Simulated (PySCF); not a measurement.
Ionisation energy of Es(54+) by level of theory

Es(54+) [Kr] 4d9 (2D) → Es(55+) [Kr] 4d8 (3F), as a difference of total energies. All numbers are calculated (PySCF 2.14, scalar relativity by spin-free X2C-1e, in an even-tempered Gaussian basis (18 s from 7.4 bohr⁻², ratio 2.5; 14 p from 9.7 bohr⁻², ratio 2.5; 8 d from 9.7 bohr⁻², ratio 2.5; 4 f from 47 bohr⁻², ratio 2.7; 3 g from 71 bohr⁻², ratio 2.7)). Correlated levels: outer shells: [Ar] 3d10 frozen; virtual orbitals above 40 to 60 times the deepest correlated orbital energy dropped. The calculations carry no spin-orbit coupling.

```csv
method,ionisation energy (eV)
UHF,3401.8
LDA,3403.4
PBE,3403.1
MP2 (outer shells),3402.4
SCS-MP2 (outer shells),3402.3
```

Problem. Estimate what r2SCAN gives.

Solution. 3403.0 eV, closest to PBE among the rows shown.

Problem. Estimate what PBE0 gives.

Solution. 3403.4 eV, closest to LDA among the rows shown.

Spin-orbit coupling is strong in these open shells (close to jj coupling). The scalar numbers leave it out and a first-order estimate fails, so it can dominate the gap to the real levels.

Breit and QED terms and the two-electron picture change are absent.

For comparison: 3370 ± 5 eV (theoretical estimate listed by NIST; NIST Atomic Spectra Database, ionization energies).
